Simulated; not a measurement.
Trial structure: SiFCl3, start shape: square pyramidal with the centre at the apex.

```xyz
5

Si     0.0834     0.0000     0.6975
F      1.6403     0.0000    -0.0285
Cl     0.0834     1.9739    -0.2230
Cl    -1.8905     0.0000    -0.2230
Cl     0.0834    -1.9739    -0.2230
```
Charge 0, spin multiplicity 1.

Method: B3LYP (VWN5)/def2-TZVP, restricted.

After 13 energy evaluations the energy has fallen by 596.5 kJ/mol and the intended bonds are there, in a shape that is tetrahedral. The end point (C3v): minimum.

Final distances Si1–F2 1.582 Å, Si1–Cl3 2.028 Å, Si1–Cl4 2.028 Å, Si1–Cl5 2.028 Å; angles at Si1 108, 108, 108, 111, 111, 111°.

Bonds are judged by distance (1.2 times the sum of covalent radii, 1.32 for bridging hydrogen, 1.5 where pieces are held stiffly; atoms across a flat four-ring of two O, N, S or halogen bridges, and doubly bridged s-block atoms, are not joined).
